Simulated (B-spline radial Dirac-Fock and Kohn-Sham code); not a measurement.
## Binding energies of Am⁶⁹⁺ at several levels of theory

System: the Am⁶⁹⁺ ion in the configuration [Ar] 3d8.

The density-functional columns are spherical, spin-unpolarised Dirac-Kohn-Sham results without Breit or QED terms: −ε is minus the orbital energy of the initial state and ΔSCF the difference of two total energies. The reference in the last column comes from Dirac-Fock energy differences between relaxed states, corrected for Breit and QED terms. All numbers are from a radial B-spline solver, in eV; a selection of levels is shown. For the 1s level of heavy atoms much of the gap between ΔSCF and the reference is the Breit and QED part, -822.3 eV here; for other levels the error of the functional can be larger.

```
level    LDA −ε  LDA ΔSCF  Dirac-Fock
    K  129931.5  130795.8    129969.4
   L1   28450.7   28655.2     28666.2
   L2   27702.4   27958.8     27838.2
   L3   23177.0   23381.9     23359.7
   M1   10487.1   10571.7     10612.0
   M2   10161.9   10252.5     10254.9
   M3    9036.7    9116.9      9133.9
 M4,5    8411.3    8502.7      8495.0
```

Values without a named source are computed, but for edge energies of neutral atoms, which are taken from tables.
